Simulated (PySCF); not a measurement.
Cartesian coordinates in Å; atom numbers follow the order of the lines, from 1:
```xyz
23

B     0.219   -0.091   -1.312
B    -0.228    0.214    1.293
B     1.306    0.135    0.206
B     1.112   -1.478   -0.581
B    -0.707   -1.579   -0.880
B     0.802   -1.266    1.227
Al   -0.060    1.661   -0.207
B    -1.016   -1.367    0.927
B     0.086   -2.515    0.309
B    -1.315   -0.011   -0.226
H     0.405    0.098   -2.510
H    -0.440    0.676    2.409
H     2.459    0.524    0.357
H     2.066   -1.935   -1.195
H    -1.358   -2.123   -1.760
H     1.484   -1.531    2.207
C    -0.150    3.642   -0.446
H     0.844    4.110   -0.339
H    -0.816    4.105    0.303
H    -0.536    3.911   -1.444
H    -1.942   -1.721    1.643
H     0.132   -3.723    0.455
H    -2.490    0.252   -0.457
```

Total charge -2.

Geometry: PBE0-D3(BJ)/def2-SVP; GIAO shifts from PySCF 2.14.0 with density-fitted response routines, gas phase, non-relativistic, averaged over equivalent atoms.

At B3LYP/pcSseg-1 (pcSseg-2 on Al) (273 basis functions, 75 s wall time on 1 thread of an Arm Neoverse V1, shared host):
```json
{"atoms": "B9", "δ (ppm)": "-32.6"}
{"atoms": "B4/B5/B6/B8", "δ (ppm)": "-42.1"}
{"atoms": "B1/B2/B3/B10", "δ (ppm)": "-50.2"}
{"atoms": "Al7", "δ (ppm)": "193.8"}
{"atoms": "H22", "δ (ppm)": "1.47"}
{"atoms": "H18/H19/H20", "δ (ppm)": "-0.28"}
{"atoms": "H14/H15/H16/H21", "δ (ppm)": "-0.34"}
{"atoms": "H11/H12/H13/H23", "δ (ppm)": "-0.60"}
{"atoms": "C17", "δ (ppm)": "-21.9"}
```

Scale: $^{11}$B (σref 97.83) vs BF3·OEt2; [Al(H2O)6]3+ for $^{27}$Al (σref 571.15); TMS for $^{1}$H (σref 31.38), $^{13}$C (σref 179.24) (reference shieldings calculated alike).

Question: What do these become at PBE0/pcSseg-1 (pcSseg-2 on Al)?

Answer: 
```tsv
atoms	δ at PBE0/pcSseg-1 (pcSseg-2 on Al)	change
B9	-33.4	-0.8
B4/B5/B6/B8	-43.9	-1.8
B1/B2/B3/B10	-51.8	-1.6
Al7	186.4	-7.4
H22	1.60	+0.13
H18/H19/H20	-0.32	-0.04
H14/H15/H16/H21	-0.31	+0.03
H11/H12/H13/H23	-0.58	+0.02
C17	-21.7	+0.2
```

Shifts are taken against calculated references (same method and geometry level): BF3·OEt2 for $^{11}$B (σref 100.73); $^{27}$Al (σref 576.18) against [Al(H2O)6]3+; $^{1}$H (σref 31.27) and $^{13}$C (σref 184.41) vs TMS.

The largest change is at Al7 (aluminium bonded to C, 4 B). Cost: 273 basis functions, 100 s wall time on 1 thread of an Arm Neoverse V1, shared host.
